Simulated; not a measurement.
A set of 12 reactions (group exchange), with CCSD(T)/CBS values in kJ/mol:

```json
{"reaction": "`CCN[SiH3]` + `C[SiH](F)C#N` → `C[Si](C)(F)C#N` + `CN[SiH3]`", "ΔE": "-48.2"}
{"reaction": "`[CH3][Al]([F])[CH2]F` + `FCCCl` → `[CH3][Al]([F])[F]` + `FCCCCl`", "ΔE": "-277.3"}
{"reaction": "`CCN[SiH3]` + `C[CH2][GeH]` → `C[CH2][Ge][CH2]C` + `N[SiH3]`", "ΔE": "-58.5"}
{"reaction": "`B[Se]CC` + `FCc1ccccc1` → `B[Se]CF` + `CCc1ccccc1`", "ΔE": "10.7"}
{"reaction": "`CC(C)[Si]F` + `C[O][GeH]([OH])[Cl]` → `C[O][Ge]([CH3])([OH])[Cl]` + `CC[Si]F`", "ΔE": "-58.7"}
{"reaction": "`C/C=C(\\F)[SiH3]` + `COCO` → `OCO[SiH3]` + `C/C=C(/C)F`", "ΔE": "-144.1"}
{"reaction": "`C[N](C)[AlH2]` + `C1C[SiH2]1` → `[AlH2][CH]1C[SiH2]1` + `CNC`", "ΔE": "68.7"}
{"reaction": "`BCOC` + `[CH3][ZnH]` → `BC[CH2][ZnH]` + CH₃OH", "ΔE": "-19.1"}
{"reaction": "`BC(F)CC` + `CF` → `CCC(F)CF` + BH₃", "ΔE": "13.3"}
{"reaction": "`NC[SiH2]Cl` + `CC(N)=C=O` → `NC[SiH2]N` + `CC(Cl)=C=O`", "ΔE": "51.6"}
{"reaction": "`CO[SiH2][SiH3]` + `BO` → `CO[SiH2]BO` + SiH₄", "ΔE": "11.8"}
{"reaction": "`BC(F)CC` + `C[S][GeH3]` → `B[S][GeH3]` + `CCC(C)F`", "ΔE": "-138.6"}
```

Calculated with an electronic-structure code (gas phase, PBE0-D4/def2-TZVP geometries, no zero-point term in ΔE). CCSD(T)/CBS is the MP2 limit (def2-TZVPP, def2-QZVPP) plus CCSD(T) − MP2 in def2-TZVPP, frozen cores. This one scheme is used for every species. Double bonds are as drawn, so ΔE can hold a change between cis and trans. Functionals use def2-TZVPP. B3LYP here is the variant with VWN-RPA as its local correlation; programs differ in this. For Ge, Se outer-core shells are correlated without core-valence functions, which leaves a few kJ/mol of doubt a bond. Scalar relativity is left out up to krypton. Each species was taken in one conformer, which may not be the lowest.

Problem. Give the mean, mean absolute and largest difference (level minus CCSD(T)/CBS, kJ/mol) for: PBE-D4, PBE0-D4, ωB97M-V, PBE, PBE0, B3LYP, HF/def2-TZVPP, SCS-MP2/def2-TZVPP, CCSD(T)/def2-TZVPP, HF/def2-QZVPP, MP2/def2-QZVPP, SCS-MP2/def2-QZVPP, MP2/CBS(def2), CCSD/CBS(def2). (Estimate.)

Solution. The program gave:
```csv
level,mean,mean absolute,largest
PBE-D4,4.7,6.2,23.0
PBE0-D4,3.2,4.6,15.1
ωB97M-V,2.2,3.4,11.8
PBE,5.5,6.7,25.6
PBE0,3.9,5.0,17.2
B3LYP,5.5,5.7,18.6
HF/def2-TZVPP,5.5,8.2,24.9
SCS-MP2/def2-TZVPP,-0.2,2.7,5.0
CCSD(T)/def2-TZVPP,0.4,1.9,-3.7
HF/def2-QZVPP,5.4,8.3,25.5
MP2/def2-QZVPP,-3.1,3.4,-12.7
SCS-MP2/def2-QZVPP,-0.5,2.3,-5.3
MP2/CBS(def2),-3.2,3.4,-12.9
CCSD/CBS(def2),0.6,1.2,3.0
```

The largest T1 diagnostic in the set is 0.015, for `CC(N)=C=O` (customary mark 0.02).

CCSD(T)/CBS is a level of theory with its own doubt, and the functionals carry their triple-zeta basis error, so these figures describe this set and don't rank the functionals.

Wall-clock times of runs on species here (4 to 18 atoms): PBE-D4/def2-TZVPP single point (46 runs), 0.6 to 11 s each on 2 to 4 threads, plus one NVIDIA H100 GPU for 3 of the runs; wB97M-V/def2-TZVPP single point (46 runs), 1.5 to 37 s each on 2 to 4 threads, plus one NVIDIA H100 GPU for 3 of the runs; PBE0-D4/def2-TZVP relaxation (46 runs), 2 s to 1.9 min each on 2 to 4 threads, plus one NVIDIA H100 GPU for 3 of the runs; PBE0-D4/def2-TZVP vibrational analysis (35 runs), 3.5 s to 10 min each on 2 to 4 threads, plus one NVIDIA H100 GPU for one of the runs. They ran on various AMD EPYC, Arm Neoverse and Intel Xeon processors (where recorded). Some hosts and some GPUs were shared with other jobs. The program was a development build.
